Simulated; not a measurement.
Results of a calculation; reference values are marked as such.
The thorium ion Th+, 89 electrons, occupied as [Rn] 6d1 7s2.

Level of theory: scalar-relativistic Kohn-Sham, BLYP, spin-polarised, spherical densities, finite nucleus; open shells are filled with parallel spins first (spin-orbit coupling, left out, can overturn this in heavy ions); Fermi nuclear charge, rms radius 5.7848 fm (a radial shooting solver on a logarithmic mesh with Libxc functionals).

Energy parts (eV):
part                       energy
total                  -719318.47
kinetic                 837546.19
electron-nucleus      -1812494.25
Hartree                 267989.54
exchange-correlation    -12359.95

Orbitals (lengths in bohr, moments of r in powers of bohr):
| orbital | occ. | eigenvalue (eV) | <1/r> |
|---|---|---|---|
| 1s down | 1 | -109926.7 | 117.9 |
| 1s up | 1 | -109926.7 | 117.9 |
| 2s up | 1 | -20393.06 | 27.78 |
| 2s down | 1 | -20393.05 | 27.78 |
| 2p up | 3 | -17080.40 | 23.49 |
| 2p down | 3 | -17080.39 | 23.49 |
| 3s up | 1 | -5116.784 | 10.26 |
| 3s down | 1 | -5116.777 | 10.26 |
| 3p up | 3 | -4191.311 | 9.045 |
| 3p down | 3 | -4191.304 | 9.045 |
| 3d up | 5 | -3357.949 | 8.414 |
| 3d down | 5 | -3357.937 | 8.414 |
| 4s up | 1 | -1291.584 | 4.469 |
| 4s down | 1 | -1291.570 | 4.469 |
| 4p up | 3 | -988.8144 | 3.953 |
| 4p down | 3 | -988.8011 | 3.953 |
| 4d up | 5 | -673.8770 | 3.570 |
| 4d down | 5 | -673.8611 | 3.570 |
| 4f up | 7 | -336.6636 | 3.221 |
| 4f down | 7 | -336.6463 | 3.221 |
| 5s up | 1 | -290.1579 | 1.995 |
| 5s down | 1 | -290.1077 | 1.995 |
| 5p up | 3 | -197.7973 | 1.725 |
| 5p down | 3 | -197.7506 | 1.725 |
| 5d up | 5 | -98.1309 | 1.420 |
| 5d down | 5 | -98.0870 | 1.420 |
| 6s up | 1 | -53.1494 | 0.8578 |
| 6s down | 1 | -52.9484 | 0.8602 |
| 6p up | 3 | -30.5322 | 0.6921 |
| 6p down | 3 | -30.1839 | 0.6949 |
| 7s up | 1 | -10.0890 | 0.3402 |
| 7s down | 1 | -9.7704 | 0.3354 |
| 6d up | 1 | -9.5331 | 0.4469 |
| 6d down | 0 | -9.0932 | 0.4441 |
| 7p up | 0 | -5.8690 | 0.2572 |
| 7p down | 0 | -5.7088 | 0.2523 |

The highest occupied level is 6d up at -9.533 eV. Summed over all electrons, <r^2> = 89.40 bohr^2, which gives a Langevin (diamagnetic) susceptibility term of -70.8 x 10^-6 cm^3/mol. The density falls to 0.001 e/bohr^3 at r = 5.10 bohr. The spin density at the nucleus is -0.875 e/bohr^3 (1s 0.002, 2s -0.309, 3s 0.000, 4s 0.263, 5s -0.087, 6s -7.883, 7s 7.140). For comparison, the ionisation energy in NIST's Atomic Spectra Database is 12.1 eV (measured). In exact Kohn-Sham theory the highest level is minus the ionisation energy, but local and semilocal functionals leave it too shallow, through self-interaction and a potential that decays too fast; potentials with the right tail come closer. Spin moment in Bohr magnetons: 1.

Cost: the calculation behind this took 0.36 s of wall time on one thread (processor not recorded).
